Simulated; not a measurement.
Reactions of `[SiH3][SiH]1CCS1`.

Gas-phase electronic energies from the program, PBE0-D4/def2-TZVP geometries. CCSD(T)/CBS is the MP2 limit (def2-TZVPP, def2-QZVPP) plus CCSD(T) − MP2 in def2-TZVPP, frozen cores. This one scheme is used for every species, atoms too. DFT in def2-TZVPP. B3LYP here is the variant with VWN-RPA as its local correlation; programs differ in this. Open shells (•) are unrestricted, without spin–orbit coupling. Spin–orbit coupling would lower the free atoms: a little for C, S, Si. For Br outer-core shells are correlated without core-valence functions, so the limit isn't a true one: a few kJ/mol of doubt a bond, and 10 to 20 or more in all where bonds break to atoms. Scalar relativity is left out up to krypton. Each species was taken in one conformer, which may not be the lowest. Close contacts that the SMILES don't draw, and that count in the energies: S···Al 2.54 Å in `[AlH2][O]CS`; S···Al 2.50 Å in `[AlH2][O]CS[SiH3]`.

```
                                                                       reaction  CCSD(T)/CBS(def2) (kJ/mol)
                                        `[SiH3][SiH]1CCS1` → `S[SiH]1C[SiH2]C1`                         -96
               `[SiH3][SiH]1CCS1` + `O[Si]Br` → `[SiH3]O[Si]Br` + `C1CS[SiH2]1`                           ?
                                  `[SiH3][SiH]1CCS1` → `C1CS[SiH2]1` + `[SiH2]`                         239
       `[SiH3][SiH]1CCS1` + `[AlH2][O]CS` → `[AlH2][O]CS[SiH3]` + `C1CS[SiH2]1`                           ?
`[SiH3][SiH]1CCS1` + `[OH][AlH][SiH3]` → `[SiH3][O][AlH][SiH3]` + `C1CS[SiH2]1`                        -104
                                  `[SiH3][SiH]1CCS1` → 2 C• + 8 H• + S• + 2 Si•                        4485
           `[SiH3][SiH]1CCS1` + `C=C(F)Br` → `C1CS[SiH2]1` + `F/C(Br)=C\[SiH3]`                          -4
                                       `[SiH3][SiH]1CCS1` → `C[SiH]([SiH3])C=S`                          81
                                        `[SiH3][SiH]1CCS1` → `[SiH3][SiH2]CC=S`                          99
                                        `[SiH3][SiH]1CCS1` → `C=C[SiH2][SiH2]S`                           ?
```

Problem. Fill in the missing values. (Estimate.)

Solution. The program gave: `[SiH3][SiH]1CCS1` + `O[Si]Br` → `[SiH3]O[Si]Br` + `C1CS[SiH2]1`: -95.0 kJ/mol; `[SiH3][SiH]1CCS1` + `[AlH2][O]CS` → `[AlH2][O]CS[SiH3]` + `C1CS[SiH2]1`: -53.8 kJ/mol; `[SiH3][SiH]1CCS1` → `C=C[SiH2][SiH2]S`: +16.1 kJ/mol.

Largest T1 diagnostic: 0.016, for `[SiH3][SiH2]CC=S`.

Wall-clock times of runs on species here (3 to 13 atoms): PBE0-D4/def2-TZVPP single point (15 runs), 0.25 to 9.6 s each on 2 to 4 threads; CCSD(T)/def2-QZVPP single point (2 runs), 2.1 to 14 s each on 2 threads, plus one NVIDIA H100 GPU for one of the runs; MP2/def2-QZVPP single point (13 runs), 13 to 53 s each on 2 to 4 threads; PBE0-D4/def2-TZVP relaxation (15 runs), 1.3 to 75 s each on 2 to 4 threads; CCSD(T)/def2-TZVPP single point (15 runs), 0.35 s to 6 min each on 2 to 4 threads, plus one NVIDIA H100 GPU for one of the runs; PBE0-D4/def2-TZVP vibrational analysis (7 runs), 0.9 s to 3.9 min each on 2 to 4 threads. They ran on various AMD EPYC, Arm Neoverse and Intel Xeon processors (where recorded). Some hosts and some GPUs were shared with other jobs. The program was a development build.
